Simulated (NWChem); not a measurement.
System: InH$_{2}$OCl$_{3}$; SMILES of its parts O.[Cl][In]([Cl])[Cl]

NWChem input:

```
start job
memory heap 200 mb stack 900 mb global 1100 mb
geometry units angstroms noautoz
  In    -0.003771     0.091468     0.011668
  Cl     2.102180    -0.924474     0.258174
  Cl    -0.206593     2.399702     0.251255
  Cl    -1.903101    -1.275819     0.238406
  O      0.044711    -0.359295    -2.244741
  H     -0.679760    -0.977606    -2.426523
  H      0.866823    -0.841721    -2.422335
end
basis spherical
  In library def2-svp
  Cl library def2-svp
  O library def2-svp
  H library def2-svp
end
ecp
  In library def2-ecp
end
dft
  xc xperdew91 perdew91
  iterations 150
  mulliken
end
task dft energy
```

The geometry was optimised at PBE0/def2-SVP. Not confirmed as a minimum by frequencies. def2 effective core potentials on In; no spin-orbit coupling.

Give the results of this calculation. (PW91/def2-SVP with def2 effective core potentials on In.) Quantities: energy (Ha); highest occupied level (eV); orbital gap (eV); dipole (D).


| Property | Result |
|---|---|
| energy (Ha) | -1646.86 |
| highest occupied level (eV) | -7.33 |
| orbital gap (eV) | 4.29 |
| dipole (D) | 4.06 |
